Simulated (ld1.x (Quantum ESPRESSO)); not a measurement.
## Po (Z = 84), TM: configuration errors across variants

```json
{
  "Element": "polonium (Po)",
  "Generator": "ld1.x (Quantum ESPRESSO) 7.5",
  "Type": "norm-conserving Troullier–Martins (Kleinman–Bylander form)",
  "Functional": "PBE",
  "Relativity": "scalar-relativistic",
  "Frozen core": "[Xe] 4f14",
  "Valence charge": "16",
  "Reference configuration": "5d10 6s2 6p4",
  "Partial waves": "6p (bound): rc 1.75 bohr; 5d (bound): rc 1.20 bohr; 6s (bound): rc 1.85 bohr",
  "Local potential": "the s channel",
  "Core correction": "none"
}
```

All-electron excitation energies from the reference (eV): (1) 5d10 6s2 6p3 9.209; (2) 5d10 6s2 6p2 26.204; (3) 5d10 6s2 6p1 51.713; (4) 5d10 6s1 6p4 21.364; (5) 5d10 6s1 6p5 11.456; (6) 5d9 6s2 6p5 29.352; (7) 5d10 6s2 6p0 86.311.

A true bound ghost makes a file unfit for plane-wave use even where its test errors are small: the radial tests pick states by their node count and pass the ghost by.

The file “wave 6s (bound): rc 1.85 bohr becomes 6s (bound): rc 1.20 bohr” misses its own reference levels by 0.8 eV.

Errors AE − PS in meV (a dash: test not solved or not reliable):

```tsv
change	(1)	(2)	(3)	(4)	(5)	(6)	(7)	bound ghosts
base	-1.9	-1.5	+0.9	+2.9	-0.5	-140	+1.0	none
wave 6s (bound): rc 1.85 bohr becomes 6s (bound): rc 1.20 bohr	-77	-201	-379	+71	+110	+474	+151	p, s (extra level of the local part)
wave 6s (bound): rc 1.85 bohr becomes 6s (bound): rc 1.38 bohr	-1.4	+4.6	+29	+28	+28	+83	+94	p
wave 6s (bound): rc 1.85 bohr becomes 6s (bound): rc 1.58 bohr	-1.9	-1.0	+3.1	+3.9	-0.3	-117	+7.8	none
wave 6s (bound): rc 1.85 bohr becomes 6s (bound): rc 1.84 bohr	-1.9	-1.5	+0.9	+2.9	-0.5	-140	+1.0	none
wave 6s (bound): rc 1.85 bohr becomes 6s (bound): rc 2.04 bohr	-1.9	-1.0	+2.4	+2.7	-1.1	-134	+4.4	none
wave 6s (bound): rc 1.85 bohr becomes 6s (bound): rc 2.42 bohr	-0.6	+5.9	+22	-4.2	-12	-91	+48	none
wave 6s (bound): rc 1.85 bohr becomes 6s (bound): rc 2.58 bohr	+0.2	+10	+35	-9.1	-19	-71	+74	none
wave 6s (bound): rc 1.85 bohr becomes 6s (bound): rc 2.72 bohr	+1.4	+16	+51	-16	-28	-50	+107	none
```

**Question.** Give the same row for: wave 6s (bound): rc 1.85 bohr becomes 6s (bound): rc 2.16 bohr.

**Answer.** -1.7, 0.0, +5.3, +2.0, -2.5, -126, +11; bound ghosts: none.

Cost: 10 timed runs behind this took 2.8 to 4.3 s of wall time each (median 2.9 s), on one thread (processor not recorded).
